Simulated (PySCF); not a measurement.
## Identify the compound

An unknown has the formula C₁₁H₁₀. Its calculated NMR data are:

1H NMR (400 MHz, computed): δ 7.89 (d, 2H), 7.62 (m, 2H), 7.57 (m, 1H), 6.01 (m, 1H), 5.94 (m, 1H), 2.27 (s, 3H).

13C{1H} NMR (computed): δ 145.0, 139.9, 133.7, 133.6, 132.6, 127.9, 97.6, 86.9, 5.8.

Theory: GIAO PBE0/pcSseg-1 shieldings, geometry from GFN2-xTB, in PySCF 2.14 (no solvent, non-relativistic Hamiltonian, one averaged value for each set of equivalent atoms, one conformer).

δ = σ(ref) − σ, references computed at the same level: 1H and 13C vs TMS.

Which of these isomers gave the spectra?
A. C=C1C=Cc2ccc(C)cc21
B. Cc1ccc2ccccc2c1
C. C=C(C#CC)c1ccccc1
D. Cc1cccc2ccccc12

Results:

C. 

- The formula gives 7 degrees of unsaturation (1 ring in the answer).
- 9 carbon signals for 11 carbons: some carbons are equivalent by symmetry or fast rotation.
- Carbon types of the structure: 4 × C, 5 × CH, 1 × CH2, 1 × CH3, which accounts for all hydrogens.
- δC 145.0: substituted aromatic carbon.
- δC 139.9: fully substituted alkene carbon; an sp2 carbon of a C=C bond.
- δC 133.7, 133.6, 132.6: aromatic CH; the aromatic region.
- δC 127.9: terminal =CH2 carbon; as expected for a trigonal carbon in a double bond.
- δC 97.6, 86.9: alkyne carbon; sp carbons lie upfield of alkene carbons because the cylindrical π system leaves one tensor component strongly shielded.

The others: Cc1cccc2ccccc12 would give 11 carbon signals, not 9; Cc1ccc2ccccc2c1 would give 11 carbon signals, not 9; C=C1C=Cc2ccc(C)cc21 would give 11 carbon signals, not 9.

Shifts are as computed. Against solution values, carbons near 30 ppm lie about +3 ppm off and those near 130 ppm about +5 ppm. Of 1211 compounds with measured shifts, 218 miss one by over three times the rms of a fit or turn the order of signals round; such compounds aren't used in these exercises. No couplings were computed; multiplicities are counted from neighbouring protons, with m where these are inequivalent, close in shift, in a saturated or five-membered ring or joined by F or P, and br s for small geminal =CH2 splittings.

Time and hardware: 4 timed runs behind this (PBE0/pcSseg-1 NMR shielding; inputs of 21 atoms) took 36 to 54 s of wall time each, on one thread of Intel Xeon 6975P-C (where recorded). Some hosts were shared, so the times are rough.
